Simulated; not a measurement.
Values are calculated unless marked as measured or tabulated.
All-electron atom: Rn68+ in [Ne] 3s2 3p5 4p1 (not the ground configuration).

Level of theory: Dirac Kohn-Sham, PBE, spin-unpolarised, spherical densities, point nucleus; open shells fill j = l - 1/2 first (a radial shooting solver on a logarithmic mesh with Libxc functionals).

Energy parts (eV):
total: -493576.79
kinetic: 610107.82
electron-nucleus: -1146102.82
Hartree: 48296.50
exchange-correlation: -5878.28

Orbitals (lengths in bohr, moments of r in powers of bohr; r(90%) holds 90 % of the orbital's charge):
| orbital | occ. | eigenvalue (eV) | <r^4> | <r^2> | r(90%) |
|---|---|---|---|---|---|
| 1s1/2 | 2 | -104175.9 | 2.775e-07 | 0.0003147 | 0.0277 |
| 2s1/2 | 2 | -23462.93 | 0.00003729 | 0.004606 | 0.0974 |
| 2p1/2 | 2 | -22837.52 | 0.00002166 | 0.003213 | 0.0848 |
| 2p3/2 | 4 | -20039.39 | 0.00003647 | 0.004336 | 0.0968 |
| 3s1/2 | 2 | -9223.816 | 0.001056 | 0.02670 | 0.223 |
| 3p1/2 | 2 | -8988.337 | 0.0008740 | 0.02375 | 0.214 |
| 3p3/2 | 3 | -8248.730 | 0.001229 | 0.02843 | 0.233 |
| 4p1/2 | 1 | -4731.156 | 0.01134 | 0.08983 | 0.402 |
| 4p3/2 | 0 | -4445.113 | 0.01457 | 0.1022 | 0.427 |

The highest occupied level is 4p1/2 at -4731.2 eV. Summed over all electrons, <r^2> = 0.3096 bohr^2, which gives a Langevin (diamagnetic) susceptibility term of -0.245 x 10^-6 cm^3/mol. The density falls to 0.001 e/bohr^3 at r = 0.67 bohr.

Cost: the run behind this took 0.07 s on one thread (processor not recorded).
